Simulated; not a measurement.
Species: Pr3+. Configuration: [Kr] 4d10 4f2.5 5s2 5p5.5 (fractional occupations, a model configuration).

Method: Dirac Kohn-Sham, exchange-only LDA, spin-unpolarised, spherical densities, finite nucleus; open shells fill j = l - 1/2 first; Fermi nuclear charge, rms radius 4.8919 fm; computed with a radial shooting solver on a logarithmic mesh with Libxc functionals.

Energy parts (Ry):
| part | energy |
|---|---|
| total | -18456.1628 |
| kinetic | 19853.9193 |
| electron-nucleus | -44954.9912 |
| Hartree | 7051.5922 |
| exchange | -406.6831 |

Orbitals (lengths in bohr, moments of r in powers of bohr):
| orbital | occ. | eigenvalue (Ry) | <r> |
|---|---|---|---|
| 1s1/2 | 2 | -3069.073 | 0.02411 |
| 2s1/2 | 2 | -495.1907 | 0.1027 |
| 2p1/2 | 2 | -468.3402 | 0.08608 |
| 2p3/2 | 4 | -432.9444 | 0.09239 |
| 3s1/2 | 2 | -108.2986 | 0.2724 |
| 3p1/2 | 2 | -96.84747 | 0.2620 |
| 3p3/2 | 4 | -89.83989 | 0.2743 |
| 3d3/2 | 4 | -69.77041 | 0.2454 |
| 3d5/2 | 6 | -68.25857 | 0.2492 |
| 4s1/2 | 2 | -23.02478 | 0.6225 |
| 4p1/2 | 2 | -18.73821 | 0.6400 |
| 4p3/2 | 4 | -17.21655 | 0.6681 |
| 4d3/2 | 4 | -10.16135 | 0.7205 |
| 4d5/2 | 6 | -9.89394 | 0.7305 |
| 4f5/2 | 2.5 | -1.95897 | 1.046 |
| 4f7/2 | 0 | -1.93102 | 1.057 |
| 5s1/2 | 2 | -4.64989 | 1.479 |
| 5p1/2 | 2 | -3.46525 | 1.645 |
| 5p3/2 | 3.5 | -3.23787 | 1.722 |
| 5d3/2 | 0 | -1.66589 | 2.337 |
| 5d5/2 | 0 | -1.64225 | 2.367 |
| 6s1/2 | 0 | -1.47316 | 3.364 |

The highest occupied level is 4f5/2 at -26.653 eV. Summed over all electrons, <r^2> = 37.72 bohr^2, which gives a Langevin (diamagnetic) susceptibility term of -29.9 x 10^-6 cm^3/mol.

The run behind this needed 0.15 s of wall time on one thread (processor not recorded).
